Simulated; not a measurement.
Reactions of CH₃F₂GaO (`C[O][Ga]([F])[F]`).

Isolated molecules relaxed with PBE0-D4/def2-TZVP; ΔE leaves out vibrations. CBS: MP2 limit from def2 TZ/QZ plus the TZ coupled-cluster correction, frozen cores. This one scheme is used for every species, atoms too. No spin–orbit coupling; open shells (•) take unrestricted orbitals. Spin–orbit coupling would lower the free atoms: a little for C, F, O; clearly for Ga. Bonds to Ga, Se are less sure, by a few kJ/mol each and by 10 to 20 or more in all where they break to atoms, as the def2 sets lack core-valence functions. Scalar relativity is left out up to krypton. One conformer a species, not always the lowest.

Order these by ΔE at CCSD(T)/CBS, lowest first. (Best estimate.)
A. `C[O][Ga]([F])[F]` + H₂Se → `[F][Ga]([F])[SeH]` + CH₃OH
B. `C[O][Ga]([F])[F]` + NH₃ → `C[O][Ga]([NH2])[F]` + H–F
C. `C[O][Ga]([F])[F]` → C• + 2 F• + Ga• + 3 H• + O•
D. `C[O][Ga]([F])[F]` → `[F][Ga][F]`• + `C[O]`•

A (-59.5 kJ/mol), B (+25.1 kJ/mol), D (+399.7 kJ/mol), C (+2960.7 kJ/mol).

Largest T1 diagnostic: 0.019, for `C[O]`•.

Wall times of runs on species here: PBE0-D4/def2-TZVP vibrational analysis (8 runs), 1.2 s to 5.2 min each. They ran on 2 to 4 threads of AMD EPYC 7R13 (where recorded). Some shared hosts; development build.
